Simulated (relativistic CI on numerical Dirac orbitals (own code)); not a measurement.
**Calculated levels, Rg⁵⁸⁺**

Computed by Dirac-Coulomb-Breit CI, separate exchange-only KLI orbitals for each configuration, a model potential for QED, unscaled Slater integrals (own radial code, finite nucleus).

Configurations in the expansion (outside the closed core [Ar] 3d10): 4s²4p⁶4d¹⁰4f⁷, 4s²4p⁶4d⁹4f⁸, 4s²4p⁶4d¹⁰4f⁶5s, 4s²4p⁵4d¹⁰4f⁸, 4s²4p⁶4d¹⁰4f⁵5s², 4s²4p⁶4d¹⁰4f⁶5p, 4s4p⁶4d¹⁰4f⁸, 4s²4p⁶4d¹⁰4f⁶6s, 4p⁶4d¹⁰4f⁹, 4p⁶4d¹⁰4f⁷5s². Levels of other configurations are missing.

The lowest level is 4s²4p⁶4d¹⁰4f⁷ ⁴D°7/2, with 20 % of that term; Hund's rules for 4s²4p⁶4d¹⁰4f⁷ give ⁸S° with J = 7/2, of which the calculation keeps J, while another term leads.

```csv
No.,Configuration,Term,J,E (eV),%,Landé g,Lifetime (s),jj configuration (%)
1,4s²4p⁶4d¹⁰4f⁷,⁴D°,7/2,0.0000,20,1.226,,4f7/2 (95)
2,4s²4p⁶4d¹⁰4f⁷,⁶P°,7/2,30.5965,25,1.280,1.46e-06,4f5/2^5 4f7/2^2 (90)
3,4s²4p⁶4d¹⁰4f⁷,⁴H°,9/2,38.2176,23,1.133,2.11e-06,4f5/2^5 4f7/2^2 (98)
4,4s²4p⁶4d¹⁰4f⁷,⁴F°,5/2,38.4854,21,1.165,1.11e-06,4f5/2^5 4f7/2^2 (97)
5,4s²4p⁶4d¹⁰4f⁷,⁴K°,17/2,39.9310,28,1.071,,4f5/2^5 4f7/2^2 (98)
6,4s²4p⁶4d¹⁰4f⁷,²H°,11/2,43.2945,22,1.075,1.19e-03,4f5/2^5 4f7/2^2 (97)
7,4s²4p⁶4d¹⁰4f⁷,²F°,7/2,43.6666,18,1.157,2.04e-05,4f5/2^5 4f7/2^2 (93)
8,4s²4p⁶4d¹⁰4f⁷,²I°,13/2,44.0773,25,1.060,4.32e-01,4f5/2^5 4f7/2^2 (97)
9,4s²4p⁶4d¹⁰4f⁷,²G°,9/2,46.2607,19,1.105,2.29e-05,4f5/2^5 4f7/2^2 (97)
10,4s²4p⁶4d¹⁰4f⁷,⁴S°,3/2,46.2630,20,1.612,2.34e-04,4f5/2^5 4f7/2^2 (91)
11,4s²4p⁶4d¹⁰4f⁷,⁴I°,15/2,47.7389,22,1.087,4.64e-04,4f5/2^5 4f7/2^2 (95)
12,4s²4p⁶4d¹⁰4f⁷,⁴H°,11/2,50.9109,20,1.122,2.63e-04,4f5/2^5 4f7/2^2 (94)
13,4s²4p⁶4d¹⁰4f⁷,⁴D°,5/2,51.8228,20,1.078,1.95e-05,4f5/2^5 4f7/2^2 (93)
14,4s²4p⁶4d¹⁰4f⁷,⁴H°,13/2,53.1864,20,1.097,6.53e-04,4f5/2^5 4f7/2^2 (95)
15,4s²4p⁶4d¹⁰4f⁷,²G°,7/2,54.7642,20,1.029,5.19e-05,4f5/2^5 4f7/2^2 (93)
16,4s²4p⁶4d¹⁰4f⁷,⁴D°,3/2,56.8741,29,0.886,5.52e-05,4f5/2^5 4f7/2^2 (89)
17,4s²4p⁶4d¹⁰4f⁷,⁴D°,1/2,59.6609,59,0.271,1.85e-03,4f5/2^5 4f7/2^2 (89)
18,4s²4p⁶4d¹⁰4f⁷,²H°,9/2,59.7893,23,1.017,1.53e-04,4f5/2^5 4f7/2^2 (91)
19,4s²4p⁶4d¹⁰4f⁷,⁸S°,7/2,66.2273,31,1.290,6.82e-07,4f5/2^4 4f7/2^3 (84)
20,4s²4p⁶4d¹⁰4f⁷,²F°,5/2,69.1323,36,0.835,1.82e-05,4f5/2^5 4f7/2^2 (78)
21,4s²4p⁶4d¹⁰4f⁷,⁶D°,9/2,72.5607,26,1.178,1.03e-06,4f5/2^4 4f7/2^3 (97)
22,4s²4p⁶4d¹⁰4f⁷,⁶I°,17/2,73.9303,32,1.066,1.52e-06,4f5/2^4 4f7/2^3 (97)
23,4s²4p⁶4d¹⁰4f⁷,⁶P°,5/2,75.2038,33,1.258,6.64e-07,4f5/2^4 4f7/2^3 (92)
24,4s²4p⁶4d¹⁰4f⁷,⁶I°,11/2,75.5140,35,1.108,1.50e-06,4f5/2^4 4f7/2^3 (96)
25,4s²4p⁶4d¹⁰4f⁷,⁶I°,15/2,76.8085,32,1.099,1.98e-06,4f5/2^4 4f7/2^3 (93)
26,4s²4p⁶4d¹⁰4f⁷,⁶D°,7/2,77.1362,25,1.090,1.12e-06,4f5/2^4 4f7/2^3 (93)
27,4s²4p⁶4d¹⁰4f⁷,⁶I°,13/2,77.4150,35,1.093,2.10e-06,4f5/2^4 4f7/2^3 (93)
28,4s²4p⁶4d¹⁰4f⁷,²O°,23/2,78.3379,45,1.041,,4f5/2^4 4f7/2^3 (99)
29,4s²4p⁶4d¹⁰4f⁷,²M°,19/2,78.6679,31,1.045,3.77e-06,4f5/2^4 4f7/2^3 (99)
30,4s²4p⁶4d¹⁰4f⁷,⁶D°,3/2,79.1768,17,1.138,7.23e-07,4f5/2^4 4f7/2^3 (96)
31,4s²4p⁶4d¹⁰4f⁷,⁴H°,13/2,80.7509,30,1.076,1.68e-06,4f5/2^4 4f7/2^3 (98)
32,4s²4p⁶4d¹⁰4f⁷,⁶D°,1/2,81.2227,43,1.951,1.17e-06,4f5/2^4 4f7/2^3 (92)
33,4s²4p⁶4d¹⁰4f⁷,⁴K°,11/2,81.3409,23,1.086,1.13e-06,4f5/2^4 4f7/2^3 (97)
34,4s²4p⁶4d¹⁰4f⁷,⁴G°,9/2,81.5222,24,1.076,1.64e-06,4f5/2^4 4f7/2^3 (96)
35,4s²4p⁶4d¹⁰4f⁷,⁶G°,7/2,81.5783,29,1.112,7.96e-07,4f5/2^4 4f7/2^3 (98)
36,4s²4p⁶4d¹⁰4f⁷,²N°,21/2,81.8944,29,1.043,2.76e-03,4f5/2^4 4f7/2^3 (98)
37,4s²4p⁶4d¹⁰4f⁷,⁶P°,3/2,82.7843,32,1.532,1.58e-06,4f5/2^4 4f7/2^3 (83)
38,4s²4p⁶4d¹⁰4f⁷,⁴L°,15/2,83.1855,27,1.031,2.24e-06,4f5/2^4 4f7/2^3 (97)
39,4s²4p⁶4d¹⁰4f⁷,⁴H°,11/2,83.3669,33,1.067,2.40e-06,4f5/2^4 4f7/2^3 (98)
40,4s²4p⁶4d¹⁰4f⁷,²F°,5/2,83.6432,20,1.065,1.59e-06,4f5/2^4 4f7/2^3 (91)
41,4s²4p⁶4d¹⁰4f⁷,²G°,9/2,84.9084,17,1.081,1.71e-06,4f5/2^4 4f7/2^3 (96)
42,4s²4p⁶4d¹⁰4f⁷,⁶G°,11/2,85.4282,22,1.068,1.51e-06,4f5/2^4 4f7/2^3 (96)
43,4s²4p⁶4d¹⁰4f⁷,⁴K°,15/2,85.5387,28,1.056,2.32e-06,4f5/2^4 4f7/2^3 (99)
44,4s²4p⁶4d¹⁰4f⁷,⁴G°,7/2,85.6114,35,0.981,2.28e-06,4f5/2^4 4f7/2^3 (96)
45,4s²4p⁶4d¹⁰4f⁷,²I°,13/2,85.9671,17,1.086,2.58e-06,4f5/2^4 4f7/2^3 (96)
46,4s²4p⁶4d¹⁰4f⁷,⁴I°,15/2,86.2227,26,1.108,3.39e-06,4f5/2^4 4f7/2^3 (98)
47,4s²4p⁶4d¹⁰4f⁷,⁴D°,5/2,86.4586,19,1.023,1.16e-06,4f5/2^4 4f7/2^3 (95)
48,4s²4p⁶4d¹⁰4f⁷,²H°,9/2,86.4921,35,0.962,3.68e-06,4f5/2^4 4f7/2^3 (97)
49,4s²4p⁶4d¹⁰4f⁷,²M°,19/2,86.8737,33,1.048,4.92e-05,4f5/2^4 4f7/2^3 (99)
50,4s²4p⁶4d¹⁰4f⁷,²L°,17/2,86.9693,36,1.016,3.63e-05,4f5/2^4 4f7/2^3 (97)
51,4s²4p⁶4d¹⁰4f⁷,²I°,13/2,87.7567,45,1.042,1.20e-05,4f5/2^4 4f7/2^3 (98)
52,4s²4p⁶4d¹⁰4f⁷,⁴L°,17/2,87.9083,36,1.076,4.26e-06,4f5/2^4 4f7/2^3 (99)
53,4s²4p⁶4d¹⁰4f⁷,⁴H°,9/2,88.8532,28,1.059,1.59e-06,4f5/2^4 4f7/2^3 (97)
54,4s²4p⁶4d¹⁰4f⁷,⁴D°,3/2,89.0992,32,0.841,1.70e-06,4f5/2^4 4f7/2^3 (89)
55,4s²4p⁶4d¹⁰4f⁷,⁴H°,11/2,89.1784,27,1.052,2.72e-06,4f5/2^4 4f7/2^3 (95)
56,4s²4p⁶4d¹⁰4f⁷,⁴H°,13/2,89.1804,20,1.048,3.09e-06,4f5/2^4 4f7/2^3 (95)
57,4s²4p⁶4d¹⁰4f⁷,⁴F°,7/2,89.8538,24,1.107,3.09e-06,4f5/2^4 4f7/2^3 (94)
58,4s²4p⁶4d¹⁰4f⁷,²F°,5/2,90.2249,40,0.768,6.33e-06,4f5/2^4 4f7/2^3 (92)
59,4s²4p⁶4d¹⁰4f⁷,⁴D°,1/2,90.7306,48,0.642,1.61e-05,4f5/2^4 4f7/2^3 (92)
60,4s²4p⁶4d¹⁰4f⁷,⁴F°,3/2,91.1888,28,1.003,2.07e-06,4f5/2^4 4f7/2^3 (88)
61,4s²4p⁶4d¹⁰4f⁷,⁴H°,7/2,91.4092,28,0.984,1.88e-06,4f5/2^4 4f7/2^3 (94)
62,4s²4p⁶4d¹⁰4f⁷,²I°,11/2,92.5803,24,1.029,2.93e-06,4f5/2^4 4f7/2^3 (95)
63,4s²4p⁶4d¹⁰4f⁷,²I°,13/2,92.6395,20,1.018,1.98e-06,4f5/2^4 4f7/2^3 (96)
64,4s²4p⁶4d¹⁰4f⁷,⁴D°,5/2,92.9010,41,1.274,2.98e-06,4f5/2^4 4f7/2^3 (96)
65,4s²4p⁶4d¹⁰4f⁷,⁴K°,15/2,93.0982,29,1.041,4.71e-06,4f5/2^4 4f7/2^3 (98)
66,4s²4p⁶4d¹⁰4f⁷,²G°,7/2,93.4231,33,0.976,2.48e-06,4f5/2^4 4f7/2^3 (94)
67,4s²4p⁶4d¹⁰4f⁷,²L°,17/2,94.3144,31,1.034,7.64e-05,4f5/2^4 4f7/2^3 (96)
68,4s²4p⁶4d¹⁰4f⁷,⁴G°,9/2,94.5115,28,1.133,4.56e-06,4f5/2^4 4f7/2^3 (95)
69,4s²4p⁶4d¹⁰4f⁷,²M°,19/2,95.5200,44,1.058,6.03e-05,4f5/2^4 4f7/2^3 (95)
70,4s²4p⁶4d¹⁰4f⁷,⁴G°,11/2,96.6817,29,1.076,4.31e-06,4f5/2^4 4f7/2^3 (96)
```

Energies count from the lowest computed level; ° marks odd parity; lifetimes are radiative, by E1, M1, E2, M2 decay to levels of this space only; some are left blank where a channel outside the calculation adds to the decay or the decay crosses a small, uncertain gap. Filled j subshells are mostly left out of the jj labels.

The mean weight of the leading LS term, summed over parents, in these 70 levels is 29 %, and that of the leading jj configuration (from the same eigenvectors) 95 %, so jj coupling describes them better and the LS labels are nominal.

At this charge energies of transitions that change n are usually good to better than 1 %, and those within a shell (Δn = 0) to a few per cent.

LS names give the leading component of a level, which can be under half, so a name can repeat, a term be missing and a line seem to break the LS rules.

Timing: the calculation behind this took 13 s of wall time on one thread (processor not recorded).
